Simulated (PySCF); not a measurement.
Si(CCH)(Me)3, SMILES C#C[Si](C)(C)C (C5H10Si) (GFN2-xTB optimised geometry):

```
16

C      1.846    -1.171     0.000
C      0.644    -1.171     0.000
Si    -1.217    -1.171     0.000
C     -1.816    -2.076    -1.567
C     -1.814     0.639     0.000
C     -1.815    -2.076     1.568
H      2.899    -1.171     0.001
H     -1.452    -3.099    -1.594
H     -2.901    -2.112    -1.616
H     -1.462    -1.581    -2.467
H     -2.899     0.700     0.001
H     -1.454     1.171     0.876
H     -1.455     1.171    -0.876
H     -1.457    -3.101     1.591
H     -1.456    -1.584     2.467
H     -2.900    -2.106     1.620
```

Method: B3LYP/def2-TZVP in PySCF.

Task: What are the frontier orbital energies and the dipole moment?

Result: HOMO-2 -8.66 eV, HOMO-1 -7.65 eV, HOMO -7.65 eV, LUMO 0.20 eV, LUMO+1 0.20 eV; dipole moment 0.43 D.

On the same geometry PySCF with PBE/def2-TZVP gives HOMO-2 -7.57 eV, HOMO-1 -6.67 eV, HOMO -6.66 eV, LUMO -0.54 eV, LUMO+1 -0.54 eV; dipole moment 0.49 D.

Meta-Löwdin charges at B3LYP/def2-TZVP: C1 -0.18, C2 -0.29, Si3 0.96, C4 -0.59, C5 -0.59, C6 -0.59, H7 0.17, H8 0.13, H9 0.12, H10 0.13, H11 0.12, H12 0.13, H13 0.13, H14 0.13, H15 0.13, H16 0.12.
